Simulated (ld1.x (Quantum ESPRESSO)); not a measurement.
## Pseudopotential generation for cadmium (Cd): ultrasoft, PBE, fully relativistic.

* Element: cadmium (Cd)
* Generator: ld1.x (Quantum ESPRESSO) 7.5
* Type: ultrasoft
* Functional: PBE
* Relativity: fully relativistic
* Frozen core: [Kr]
* Valence charge: 12
* Reference configuration: 4d10 5s0.5 5p0 (charge +1.5)
* Partial waves: 5s (bound): rcut 0.70, rcutus 0.85 bohr; 5s channel at -0.9 Ry: rcut 0.70, rcutus 0.85 bohr; 5p (bound, empty): rcut 2.50, rcutus 3.00 bohr; 5p channel at 0.6 Ry: rcut 2.50, rcutus 3.00 bohr; 4d (bound): rcut 1.25, rcutus 1.70 bohr; 4d channel at -0.7 Ry: rcut 1.25, rcutus 1.70 bohr
* Local potential: all-electron potential smoothed inside 1.15 bohr (lloc = -1)
* Core correction: Bessel-smoothed model core inside 0.80 bohr
* Augmentation charge: built from norm-conserving waves at rcut, not smoothed further

Open shells are filled in proportion to 2j + 1 (rel_dist='average').

Question: Does the generator finish with these settings?

Answer: No. ld1.x (Quantum ESPRESSO) 7.5 stopped with "run_pseudo: Errors in PS-KS equation": the pseudo-atom solver did not find the valence states with the expected number of nodes, which is the usual sign of a ghost state. The 5s radius of 0.70 bohr lies inside the outermost node of the all-electron wave at 1.06 bohr. Before that it printed "Warning: n=1, l=0 expected 0 nodes, found 1".

Run time: the run behind this lasted 0.76 s of wall time on one thread (processor not recorded).
